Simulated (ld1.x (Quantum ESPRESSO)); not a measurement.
# Scattering properties, TM potential for C

ld1.x (Quantum ESPRESSO) 7.5 input, shortened:

```
&input
   title='C', zed=6., rel=1, dft='PBESOL', iswitch=3,
   config='[He] 2s2 2p1 3d-2'
 /
 &inputp
   pseudotype=2, tm=.true., lloc=0,
   nlcc=.false.
 /
3
2P  2  1   1.00   0.00  2.80  2.80  0.0
3D  3  2  -2.00   0.05  2.45  2.45  0.0
2S  1  0   2.00   0.00  1.20  1.20  0.0
 &test
   configts(1)='2s2 2p1'
 /
```

The phase is arctan(r·u′/u) with u = r·R(r), unwrapped; energies in Ry, scanned from -4 to 5 Ry. A pole is an energy at which the radial function vanishes at the test radius. The pseudo phase is shifted by a multiple of π to meet the all-electron one at the reference energy, and phase errors are pseudo minus all-electron; the curves can meet again beyond the range given. Levels narrower than the energy grid can be missing from the lists of poles.

```csv
channel,radius (bohr),reference energy (Ry),"poles, all-electron","poles, pseudo",unbroken range about the reference energy with phases within 0.05 rad,phase error 1 Ry above the reference energy (rad)
s,3.05,-1.88,"-1.77, 2.29","-1.77, 2.25",below 4.3,-0.001
p,3.05,-1.24,"-1.10, 2.33","-1.10, 2.86",below 0.0,+0.024
d,3.05,0.05,1.47,1.47,below 3.0,+0.001
```

Phases in the p channel:

| E (Ry) | all-electron | pseudo |
| --- | --- | --- |
| -4.00 | 1.389 | 1.389 |
| -3.52 | 1.373 | 1.373 |
| -3.04 | 1.352 | 1.352 |
| -2.56 | 1.321 | 1.321 |
| -2.08 | 1.265 | 1.266 |
| -1.60 | 1.081 | 1.084 |
| -1.12 | -1.548 | -1.547 |
| -0.64 | -1.841 | -1.834 |
| -0.16 | -2.053 | -2.022 |
| 0.32 | -2.673 | -2.481 |
| 0.80 | -4.035 | -3.751 |
| 1.28 | -4.470 | -4.360 |
| 1.76 | -4.619 | -4.549 |
| 2.24 | -4.700 | -4.640 |
| 2.72 | -4.762 | -4.699 |
| 3.20 | -4.823 | -4.744 |
| 3.68 | -4.903 | -4.785 |
| 4.16 | -5.056 | -4.830 |
| 4.64 | -5.593 | -4.888 |

Run time: the calculation behind this took 2 s of wall time on one thread (processor not recorded).
